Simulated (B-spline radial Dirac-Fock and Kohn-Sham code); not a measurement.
**Binding energies of Md³⁷⁺**

System: the Md³⁷⁺ ion in the configuration [Kr] 4d10 4f14 5s2 5p2; nuclear rms radius 5.8921 fm (A = 258).

Input of the calculation (task.json; shells as n, l, electrons):

```json
{"items": [{
  "Z": 101,
  "q": 37,
  "cfg": [[1, 0, 2], [2, 0, 2], [2, 1, 6], [3, 0, 2], [3, 1, 6], [3, 2, 10], [4, 0, 2], [4, 1, 6], [4, 2, 10], [4, 3, 14], [5, 0, 2], [5, 1, 2]],
  "A": 258,
  "rrms": 5.8921,
  "do": ["binding"]
}]}
```

Run with: `python xray_run.py task.json out`

Level of theory: Dirac-Fock ΔSCF + Breit + QED; a radial B-spline solver. The model has no electron correlation. Energies are counted from the vacuum level.

All terms are in eV, carry their sign (relaxation lowers the binding energy) and add up to the binding energy; ⟨r⟩ is the mean radius of the orbital in the initial state.

| subshell | −ε (Koopmans) | relaxation | Breit | self-energy | vacuum polarisation | binding energy | ⟨r⟩ (bohr) |
| --- | --- | --- | --- | --- | --- | --- | --- |
| 1s | 147933.6 | -94.88 | -668.86 | -505.18 | 146.18 | 146810.9 | 0.012 |
| 2s | 29872.7 | -49.63 | -87.87 | -88.55 | 25.17 | 29671.8 | 0.049 |
| 2p1/2 | 28925.2 | -56.13 | -145.52 | -12.44 | 4.20 | 28715.3 | 0.039 |
| 2p3/2 | 22757.2 | -48.04 | -71.43 | -8.30 | -0.70 | 22628.7 | 0.050 |
| 3s | 8746.6 | -22.28 | -18.70 | -20.89 | 6.01 | 8690.8 | 0.127 |
| 3p1/2 | 8312.7 | -24.05 | -30.95 | -3.53 | 1.12 | 8255.3 | 0.119 |
| 3p3/2 | 6839.0 | -19.94 | -14.46 | -2.33 | -0.22 | 6802.1 | 0.139 |
| 3d3/2 | 6174.1 | -23.65 | -13.55 | 1.17 | -0.25 | 6137.9 | 0.119 |
| 3d5/2 | 5894.6 | -22.35 | -9.21 | 0.49 | -0.23 | 5863.3 | 0.125 |
| 4s | 3238.3 | -5.41 | -5.13 | -5.87 | 1.70 | 3223.6 | 0.272 |
| 4p1/2 | 3034.2 | -5.73 | -8.30 | -0.90 | 0.31 | 3019.5 | 0.269 |
| 4p3/2 | 2619.1 | -4.16 | -3.60 | -0.59 | -0.08 | 2610.7 | 0.305 |
| 4d3/2 | 2301.1 | -4.63 | -3.04 | 0.35 | -0.08 | 2293.7 | 0.297 |
| 4d5/2 | 2226.4 | -4.19 | -1.91 | 0.17 | -0.08 | 2220.4 | 0.307 |
| 4f5/2 | 1812.3 | -5.20 | -0.92 | 0.34 | -0.06 | 1806.4 | 0.286 |
| 4f7/2 | 1791.2 | -4.94 | -0.40 | 0.26 | -0.06 | 1786.1 | 0.291 |
| 5s | 1544.7 | -0.62 | -1.76 | -1.94 | 0.56 | 1540.9 | 0.518 |
| 5p | 1368.0 | -0.48 | -1.71 | -0.22 | 0.01 | 1365.6 | 0.578 |

For the deepest level, K (1s), the Breit terms make up -0.456 % of the binding energy, QED -0.245 % and orbital relaxation -0.065 %.

Going to the tabulated ground configuration of the next ion removes an electron from O2,3 (5p), computed at 1365.6 eV. NIST lists 1430 ± 70 eV as the ionisation energy of this species (theoretical), +64.36 eV from the computed value, within the stated uncertainty.
